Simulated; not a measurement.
A series at Ta: from `[CH3][Ta]([CH3])([CH3])=[O]`, ligands are replaced one by one, each step taking up H–F and setting free CH₄; n counts the steps. PBE0-D4/def2-TZVP geometries.

```csv
n,molecule,"HOMO energy, ωB97M-V/def2-TZVPP (eV)"
0,`[CH3][Ta]([CH3])([CH3])=[O]`,-10.45
1,`[CH3][Ta]([CH3])(=[O])[F]`,-10.83
2,`[CH3][Ta](=[O])([F])[F]`,-11.49
3,`[O]=[Ta]([F])([F])[F]`,?
```

Task: By hand: fit a straight line y = ȳ + b (n − n̄) to the 3 given rows and predict n = 3.

Result: n̄ = 1.000, ȳ = -10.923; Σ(n − n̄)(y − ȳ) = -1.040, Σ(n − n̄)² = 2.000, so b = -0.520 eV a step. Prediction: -10.923 + (-0.520) × (2.000) = -11.96 eV.

Task: By hand: compare with the computed value, -12.67 eV, and give the steps along the whole series.

Result: The line misses by -0.71 eV (computed minus predicted). Steps: -0.38, -0.66, -1.18 eV.

The steps grow at each stage, from -0.38 to -1.18 eV, so the series is curved and an end member is harder to predict than an inner one. The highest orbital can change its character along such a series. The miss is 32.0 % of the series' range.

Wall times of runs on species here: PBE0-D4/def2-TZVP vibrational analysis (4 runs), 34 s to 4.1 min each. They ran on 2 to 4 threads of various AMD EPYC, Arm Neoverse and Intel Xeon processors, plus one NVIDIA H100 GPU for one of the runs. Shared hosts and GPUs; development build.
